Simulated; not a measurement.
The einsteinium ion Es+ inside a hard spherical wall (all orbitals vanish at R), configuration held at [Rn] 5f11 7s1 and not refilled when levels cross. All-electron calculation, scalar-relativistic Kohn-Sham, PBE, spin-unpolarised, spherical densities, point nucleus. Program: a radial shooting solver on a logarithmic mesh with Libxc functionals. Eigenvalues in eV, with the zero of energy where the potential of the charges vanishes at infinity; a dash marks a level that is unbound or too diffuse for the functional's potential to be trusted. A positive occupied level is held by the wall or, in an anion where self-interaction has pushed it up, behind a barrier. The pressure on the wall is -dE/dV.

R (bohr) = free: E (hartree) -33830.7815; kinetic (hartree) 41332.352; e(6s) -64.938; e(6p) -31.285; e(5f) -11.256; e(7s) -9.460; e(6d, empty) -6.333; e(7p, empty) -5.130; pressure (GPa) 0
R (bohr) = 20: E (hartree) -33830.7815; kinetic (hartree) 41332.352; e(6s) -64.938; e(6p) -31.285; e(5f) -11.256; e(7s) -9.460; e(6d, empty) -6.333; e(7p, empty) -5.130; pressure (GPa) < 0.0001
R (bohr) = 15: E (hartree) -33830.7815; kinetic (hartree) 41332.352; e(6s) -64.938; e(6p) -31.285; e(5f) -11.256; e(7s) -9.460; e(6d, empty) -6.333; e(7p, empty) -5.129; pressure (GPa) < 0.0001
R (bohr) = 12: E (hartree) -33830.7814; kinetic (hartree) 41332.352; e(6s) -64.937; e(6p) -31.284; e(5f) -11.255; e(7s) -9.459; e(6d, empty) -6.331; e(7p, empty) -5.112; pressure (GPa) 0.000256
R (bohr) = 10: E (hartree) -33830.7813; kinetic (hartree) 41332.355; e(6s) -64.925; e(6p) -31.273; e(5f) -11.243; e(7s) -9.447; e(6d, empty) -6.315; e(7p, empty) -5.018; pressure (GPa) 0.00585
R (bohr) = 7: E (hartree) -33830.7726; kinetic (hartree) 41332.430; e(6s) -64.657; e(6p) -31.014; e(5f) -10.979; e(7s) -9.061; e(6d, empty) -5.957; e(7p, empty) -3.722; pressure (GPa) 0.513
R (bohr) = 6: E (hartree) -33830.7520; kinetic (hartree) 41332.564; e(6s) -64.281; e(6p) -30.658; e(5f) -10.604; e(7s) -8.328; e(6d, empty) -5.404; e(7p, empty) -1.932; pressure (GPa) 2.29
R (bohr) = 4: E (hartree) -33830.3991; kinetic (hartree) 41334.408; e(6s) -61.185; e(6p) -27.796; e(5f) -7.337; e(7s) 0.495; e(6d, empty) -0.229; e(7p, empty) 14.091; pressure (GPa) 82.2
R (bohr) = 3.5: E (hartree) -33829.9462; kinetic (hartree) 41336.700; e(6s) -58.510; e(6p) -25.166; e(5f) -4.349; e(7s) 9.120; e(6d, empty) 4.378; e(7p, empty) 27.459; pressure (GPa) 265
R (bohr) = 2: E (hartree) -33812.8340; kinetic (hartree) 41408.442; e(6s) -11.041; e(6p) 34.385; e(5f) 46.240; e(7s) 177.49; e(6d, empty) 92.429; e(7p, empty) 238.23; pressure (GPa) 26400
R (bohr) = 1.5: E (hartree) -33758.5138; kinetic (hartree) 41608.281; e(6s) 100.15; e(6p) 178.95; e(5f) 133.61; e(7s) 505.08; e(6d, empty) 277.05; e(7p, empty) 611.15; pressure (GPa) 233000

Time and hardware: 11 timed runs behind this needed 0.15 to 0.19 s of wall time each (median 0.18 s), on one thread (processor not recorded).
